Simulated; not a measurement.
Isolated molecules relaxed with PBE0-D4/def2-TZVP; ΔE leaves out vibrations. CCSD(T)/CBS adds triple-zeta CCSD(T) − MP2 to the extrapolated MP2 energy (def2 sets, frozen cores). DFT in def2-TZVPP. HSE06 is defined as in plane-wave codes. One conformer a species, not always the lowest.

Consider the ligand exchange at the Si–N bond: `C[SiH2]NBCl` + `BNC` → `BN(C)[SiH2]C` + `NBCl`.

```
             level  ΔE (kcal/mol)  difference from CCSD(T)/CBS
            PBE-D4            2.0                          0.2
         revPBE-D4            1.5                         -0.3
          HSE06-D4            2.1                          0.3
           ωB97X-V            2.0                          0.2
           ωB97M-V            1.8                          0.0
            revPBE            3.4                          1.6
           r2SCANh            2.4                          0.6
         CAM-B3LYP            2.9                          1.1
           LC-ωPBE            2.5                          0.7
RPA@PBE/def2-TZVPP            1.8                          0.0
       HF/def2-SVP            4.0                          2.2
   CCSD/def2-TZVPP            2.1                          0.3
    MP2/def2-QZVPP            1.4                         -0.4
SCS-MP2/def2-QZVPP            1.9                          0.1
      HF/CBS(def2)            3.7                          1.9
     MP2/CBS(def2)            1.4                         -0.4
       CCSD(T)/CBS            1.8                            0
```

Largest T1 diagnostic among the species: 0.012.

In def2-TZVPP, CCSD(T) changes the Hartree–Fock value by −1.9 kcal/mol (the triples alone add −0.3 kcal/mol) and MP2 changes it by −2.2 kcal/mol. The D4 term adds −1.3 kcal/mol with B3LYP and −0.7 kcal/mol with PBE0; it sums over pairs of atoms, weighted by their polarisabilities, and B3LYP, whose exchange is more repulsive, gets the larger term. Leaving LDA and LC-ωPBE aside and taking each functional with its dispersion term where it has one, the values, not all of them listed here, spread over 1.1 kcal/mol, from revPBE-D4 to B2PLYP. LDA lies −1.1 kcal/mol from PBE without D4.

CCSD(T)/CBS has its own doubt, a few kJ/mol and more with outer-core shells, so smaller differences from it don't rank the levels.

B3LYP here is the variant with VWN-RPA as its local correlation; programs differ in this.

Wall times of runs on species here (6 to 15 atoms): revPBE-D4/def2-TZVPP single point (4 runs), 0.75 to 2.5 s each; PBE-D4/def2-TZVPP single point (4 runs), 0.9 to 2.9 s each; CCSD(T)/def2-SVP single point (4 runs), 0.6 to 7.5 s each; B97M-V/def2-TZVPP single point (4 runs), 2.5 to 11 s each; MP2/def2-QZVPP single point (4 runs), 4.6 to 32 s each; PBE0-D4/def2-TZVP vibrational analysis (4 runs), 28 s to 3.4 min each. They ran on 2 to 4 threads of Arm Neoverse V1 or Arm Neoverse V2 (where recorded). Some hosts were shared with other jobs. The program was a development build.
